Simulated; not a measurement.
The nitrogen ion N2+, 5 electrons, occupied as [He] 2s2 2p1.

All-electron calculation, scalar-relativistic Kohn-Sham, r2SCAN, spin-unpolarised, spherical densities, finite nucleus; meta-GGA in the generalised Kohn-Sham scheme; Fermi nuclear charge, rms radius 2.5582 fm. Program: a radial shooting solver on a logarithmic mesh with Libxc functionals.

Energy parts (hartree):
total: -52.90156
kinetic: 52.84416
electron-nucleus: -118.34215
Hartree: 18.31848
exchange-correlation: -5.72205

Orbitals (lengths in bohr, moments of r in powers of bohr; r(max) is where P^2 peaks; r(90%) holds 90 % of the orbital's charge):
| orbital | occ. | eigenvalue (hartree) | <1/r> | r(90%) | r(max) |
|---|---|---|---|---|---|
| 1s | 2 | -15.75673 | 6.657 | 0.409 | 0.1482 |
| 2s | 2 | -1.83681 | 1.230 | 1.83 | 0.9580 |
| 2p | 1 | -1.36592 | 1.133 | 1.88 | 0.8734 |

The highest occupied level is 2p at -37.169 eV. The density falls to 0.001 e/bohr^3 at r = 2.68 bohr. For comparison, the ionisation energy in NIST's Atomic Spectra Database is 47.445 eV (semi-empirical). In exact Kohn-Sham theory the highest level is minus the ionisation energy, but local and semilocal functionals leave it too shallow, through self-interaction and a potential that decays too fast; potentials with the right tail come closer. The electron density at the nucleus is 214.3 e/bohr^3 (large components only). Summed over all electrons, <r^2> = 5.007 bohr^2, which gives a Langevin (diamagnetic) susceptibility term of -3.97 x 10^-6 cm^3/mol.

Beside tabulated values, note that spin-unpolarised runs miss the spin-polarisation part of the exchange energy of open shells.

The calculation behind this took 0.07 s (wall time) on one thread (processor not recorded).
